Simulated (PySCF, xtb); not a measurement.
Ligand exchange on a metal centre used in film growth or etching (Zr NH2-OCH3). Gas-phase values, no solvent. One relaxed conformer stands for each flexible species; it need not be the lowest.

Quantity: redistribution energy (mixed species minus the weighted end members), in eV.

Level 1: B3LYP/6-31G* (LANL2DZ on Zr) // PBE-D3(BJ)/def2-SVP (PySCF)
Level 2: BP86/6-31G* (LANL2DZ on Zr) // PBE-D3(BJ)/def2-SVP (PySCF)
Level 3: SVWN5/6-31G* (LANL2DZ on Zr) // PBE-D3(BJ)/def2-SVP (PySCF)
Level 4: GFN2-xTB (xtb)

```tsv
species	level 1	level 2	level 3	level 4
3 of 4 NH2 replaced by OCH3: [Zr(NH2)(OCH3)3]	?	-0.023	-0.018	?
2 of 4 NH2 replaced by OCH3: [Zr(NH2)2(OCH3)2]	-0.038	-0.040	-0.036	?
1 of 4 NH2 replaced by OCH3: [Zr(NH2)3(OCH3)]	-0.048	-0.053	-0.054	0.029
```

Problem. Fill in the missing entries.

Solution. 
- 3 of 4 NH2 replaced by OCH3: [Zr(NH2)(OCH3)3], level 1: -0.016
- 3 of 4 NH2 replaced by OCH3: [Zr(NH2)(OCH3)3], level 4: -0.031
- 2 of 4 NH2 replaced by OCH3: [Zr(NH2)2(OCH3)2], level 4: 0.039
